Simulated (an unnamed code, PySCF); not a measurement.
Gas-phase reaction R1 → P1, each structure at its B3LYP-D3(BJ)/def2-TZVP stationary point, reached from a drawn start; harmonic modes at that level show minima.
P1, ClH9O4 (SMILES O.O.O.[Cl-].[OH3+]) (charge 0, multiplicity 1):
```xyz
14

O      0.007     0.015    -1.449
H      0.959     0.042    -1.041
H     -0.469     0.829    -1.031
H     -0.426    -0.800    -0.994
O      2.144     0.142    -0.099
H      1.669     0.156     0.776
H      2.791    -0.570    -0.054
O     -0.971     1.901    -0.066
H     -1.888     2.184     0.004
H     -0.717     1.486     0.804
O     -0.834    -1.871     0.031
H     -1.724    -2.225     0.122
H     -0.616    -1.385     0.875
Cl     0.074     0.096     2.121
```
R1, ClH9O4 (SMILES Cl.O.O.O.O) (charge 0, multiplicity 1):
```xyz
14

O      1.0225     1.2309    -0.4640
H      0.0307     1.3377    -0.4257
H      1.3694     1.8900    -1.0732
O     -1.6167     1.2120    -0.3304
H     -1.7808     0.2358    -0.3144
H     -2.0437     1.5703     0.4541
O     -1.6989    -1.4726    -0.2002
H     -0.7311    -1.6584    -0.1687
H     -2.0665    -2.0406    -0.8838
O      1.0249    -1.5935    -0.1979
H      1.1910    -0.6799    -0.4932
H      1.4419    -1.6414     0.6715
H      1.7031     1.0245     1.1348
Cl     2.1543     0.5854     2.2914
```

P less R. No zero-point or thermal terms. One arrangement of each flexible species, with no search for the lowest. No counterpoise correction.

Correlated levels freeze the cores. CBS: X⁻³ extrapolation of the correlation energy, Hartree–Fock from the larger set.

Codes used: unnamed code (Gaussian basis) for Hartree–Fock, density functionals and correlated methods; PySCF for the D3/D4 terms. Each number belongs to the level named beside it.

What reaction energy does BLYP-D4/def2-TZVPPD give?

-3.1 kcal/mol

What reaction energy does CAM-B3LYP/def2-TZVPPD give?

-2.6 kcal/mol

Estimate the reaction energy that MP2/CBS(aug-cc-pV(T+d)Z, aug-cc-pV(Q+d)Z) + ΔCCSD(T)/aug-cc-pV(D+d)Z returns for this input.

-1.1 kcal/mol

The unnamed code is a quantum-chemistry and plane-wave program.
